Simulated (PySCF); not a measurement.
Isomers of C3H2O. Isolated molecules, 0 K electronic values unless said otherwise. Strings in code marks are SMILES.

Quantity: electronic energy of isomers of C3H2O relative to `C=C=C=O`, in kcal/mol.

Case: `O=c1cc1`. Geometry of `O=c1cc1` (neutral, multiplicity 1, Å):

```xyz
6

O      2.0175    -0.3683     0.1053
C      0.8375    -0.1529     0.0706
C     -0.5042    -0.5313    -0.2351
C     -0.2993     0.6780     0.3033
H     -1.2622    -1.2078    -0.6053
H     -0.7894     1.5823     0.6368
```

Question: What electronic energy of isomers of C3H2O relative to `C=C=C=O` does PBE-D3(BJ)/def2-TZVP // B3LYP-D3(BJ)/def2-TZVP (PySCF) give?

Answer: 8.82 kcal/mol.
